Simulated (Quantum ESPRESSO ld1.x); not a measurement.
The numbers below are computed, except where a source is named.
Task: The mean radii <r> (bohr) of the occupied orbitals of an atom or ion are listed with their occupations. Code: ld1.x of Quantum ESPRESSO 7.5. Model: Dirac Kohn-Sham, BLYP, spin-unpolarised, spherical densities, point nucleus.

orbital  occ.      <r>
1s1/2       2  0.01553
2s1/2       2  0.06451
2p1/2       2  0.05278
2p3/2       4  0.06190
3s1/2       2   0.1649
3p1/2       2   0.1554
3p3/2       4   0.1708
3d3/2       4   0.1476
3d5/2       6   0.1522
4s1/2       2   0.3257

Name the element and its charge. Open shells, if any, are shared by 2j + 1.

Result: Z = 84, polonium, charge +54: Po54+ in [Ar] 3d10 4s2. The 1s radius gives Z: for a bare nucleus <r> = (2 gamma + 1)/(2Z) with gamma = sqrt(1 - (Z/c)^2), 0.01536 bohr for Z = 84, and screening makes it slightly larger (0.01553 here). The occupations add up to 30, and the charge is Z minus that.

Timing: the run behind this needed 1.2 s of wall time on one thread (processor not recorded).
